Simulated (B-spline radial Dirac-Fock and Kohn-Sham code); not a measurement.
The computed values come from a radial atomic solver: multi-electron Dirac-Fock with separately optimised hole states, Breit and Lamb-shift corrections added in first order. Free neutral atoms.

Problem. Order these X-ray lines by photon energy, lowest first.
A. Mo Lα2
B. Pd Lβ15
C. Zr Lγ5
D. Rn Mζ1
E. Fr Mζ1
F. Au Mβ

Solution. D (2089.1 eV), E (2155.4 eV), F (2206.8 eV), C (2252.0 eV), A (2291.3 eV), B (3172.8 eV).
